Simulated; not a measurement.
`CSC(O)[SiH3]` + H–F → `CSC(F)[SiH3]` + H₂O  (substitution at a C–O bond)

Computed with an electronic-structure code on PBE0-D4/def2-TZVP structures; ΔE is electronic, products minus reactants. CCSD(T)/CBS adds triple-zeta CCSD(T) − MP2 to the extrapolated MP2 energy (def2 sets, frozen cores). This one scheme is used for every species. Functionals use def2-TZVPP. B3LYP here is the variant with VWN-RPA as its local correlation; programs differ in this. Each species was taken in one conformer, which may not be the lowest.

```csv
level,ΔE (kJ/mol),difference from CCSD(T)/CBS
PBE-D4,-9.8,-5.1
B3LYP-D4,-11.6,-6.9
ωB97X-V,-11.2,-6.5
ωB97M-V,-10.4,-5.7
B2PLYP,-10.8,-6.1
PBE,-12.7,-8.0
r2SCAN,-13.3,-8.6
PBE0,-9.7,-5.0
HF/def2-TZVPP,-15.8,-11.1
SCS-MP2/def2-TZVPP,-3.8,0.9
CCSD/def2-TZVPP,-5.5,-0.8
HF/def2-QZVPP,-16.0,-11.3
SCS-MP2/def2-QZVPP,-3.9,0.8
HF/CBS(def2),-16.0,-11.3
MP2/CBS(def2),0.1,4.8
CCSD/CBS(def2),-6.0,-1.3
CCSD(T)/CBS,-4.7,0
```

Largest T1 diagnostic among the species: 0.012.

The D4 term adds +4.7 kJ/mol with B3LYP and +2.5 kJ/mol with PBE0; it sums over pairs of atoms, weighted by their polarisabilities, and B3LYP, whose exchange is more repulsive, gets the larger term. In def2-TZVPP, CCSD(T) changes the Hartree–Fock value by +11.6 kJ/mol (the triples alone add +1.3 kJ/mol) and MP2 changes it by +16.4 kJ/mol. From PBE to PBE0 (25 % exact exchange), in def2-TZVPP and without D4, ΔE moves by +3.1 kJ/mol.

CCSD(T)/CBS has its own doubt, a few kJ/mol and more with outer-core shells, so smaller differences from it don't rank the levels.

Wall-clock times of runs on species here (2 to 13 atoms): B97M-V/def2-TZVPP single point (2 runs), 0.45 to 0.55 s each on 2 threads; PBE-D4/def2-TZVPP single point (4 runs), 0.2 to 3 s each on 2 to 4 threads; wB97M-V/def2-TZVPP single point (4 runs), 0.55 to 13 s each on 2 to 4 threads; CCSD(T)/def2-TZVPP single point (4 runs), 0.25 s to 4 min each on 2 to 4 threads. They ran on Arm Neoverse V1 or Arm Neoverse V2 (where recorded). Some hosts were shared, so the times are rough. The program was a development build.
